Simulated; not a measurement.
Species: the lutetium ion Lu4+. Configuration: [Xe] 4f12.5 5d0.5 (fractional occupations, a model configuration). Calculated with a radial shooting solver on a logarithmic mesh with Libxc functionals: scalar-relativistic Kohn-Sham, LDA (Slater exchange, Perdew-Wang correlation), spin-polarised, spherical densities, finite nucleus; open shells are filled with parallel spins first (spin-orbit coupling, left out, can overturn this in heavy ions); Fermi nuclear charge, rms radius 5.37 fm.

Local quantities along the radius. ELF = 1/(1 + alpha^2) is the electron localisation function; alpha = (tau - tau_W)/tau_unif compares the Pauli kinetic energy density with that of the uniform gas (summed over spins). tau is taken from the large components.

r (bohr)	ELF	alpha
0.002004	0.999	0.02836
0.002694	0.999	0.03291
0.003622	0.998	0.04052
0.00487	0.997	0.05374
0.006548	0.994	0.07831
0.008803	0.984	0.1283
0.01184	0.945	0.2408
0.01591	0.794	0.5090
0.02139	0.477	1.047
0.02876	0.330	1.423
0.03867	0.498	1.004
0.05199	0.720	0.6237
0.0699	0.687	0.6753
0.09398	0.396	1.234
0.1264	0.431	1.149
0.1699	0.711	0.6368
0.2284	0.581	0.8493
0.3071	0.256	1.705
0.4162	0.636	0.7569
0.5595	0.674	0.6947
0.7523	0.396	1.235
1.011	0.415	1.188
1.36	0.616	0.7895
1.828	0.454	1.097
2.458	0.082	3.341
3.305	0.004	15.83
4.443	0.000	87.08

On this mesh the ELF has minima near r = 0.029, 0.11, 0.31, 0.87 bohr, which separate the shells, and maxima near 0.061 (0.74), 0.20 (0.72), 0.48 (0.71), 1.4 (0.62).

Cost: the run behind this needed 0.28 s of wall time on one thread (processor not recorded).
